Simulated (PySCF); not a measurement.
Inner-shell spinors of the heavy atoms in `[CH3][Ru]([CH3])(<-[C-]#[O+])(<-[C-]#[O+])(<-[C-]#[O+])<-[C-]#[O+]`, C₆H₆O₄Ru

Bonds: Ru1-C2, Ru1-C6, Ru1-C8, Ru1-C12, Ru1-C14, Ru1-C16, C6-O7, C12-O13, C14-O15, C16-O17. C2 carries H3, H4, H5; C8 carries H9, H10, H11.

Calculated values (PySCF 2.14 with density-fitted X2C routines): core levels, PBE0/pcSseg-1 (x2c-TZVPall-2c with s functions decontracted on Ru), no solvent, finite nuclei, PBE0-D3(BJ)/def2-SVP geometry.

Spinor energies are not binding energies: they lack relaxation and carry the functional's self-interaction error, while the splittings of deep shells compare well with spectra.

List the spinor energies −ε of Ru1 between 25 eV and 9 keV with their spin–orbit splittings (spin–orbit X2C-1e with SNSO screening).

Answers


```
shell  −ε (eV)  splitting (eV)
   2s   3183.7                
2p1/2   2939.3          130.68
2p3/2   2808.6                
   3s    571.3                
3p1/2    476.2           22.47
3p3/2    453.8                
3d3/2   285.80            4.29
3d5/2   281.51                
   4s    82.92                
4p1/2    54.01            3.47
4p3/2    50.53
```

Time and hardware: the PySCF run behind this (17 atoms in its input) took 12 min (wall time) on one thread of Arm Neoverse V1, with a peak memory of 2.2 GiB. The host was shared, so the time is rough.
